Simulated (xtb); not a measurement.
AlI3, triplet, geometry from GFN2-xTB (such geometries of metal compounds can be far from the true shape) (a higher spin typed on purpose: for a closed-shell molecule this is an excited state).

Input for xtb:
```
$ xtb mol.xyz --gfn 2 --uhf 2 --ohess --json

# file mol.xyz
4

Al    -0.00374561    -0.61728856     0.32371279
I     -2.53945884    -1.19653453    -0.37324545
I      0.01059087     1.74541028    -0.91531202
I      2.52978671    -0.39746535     1.20915622
```

Problem. What harmonic frequencies (imaginary ones negative) does GFN2-xTB run with xtb give?

Solution. -22, 53, 66, 118, 257, 279 cm⁻¹

Problem. Predict the total energy at the end of the optimisation from GFN2-xTB.

Solution. -12.5631 Eh
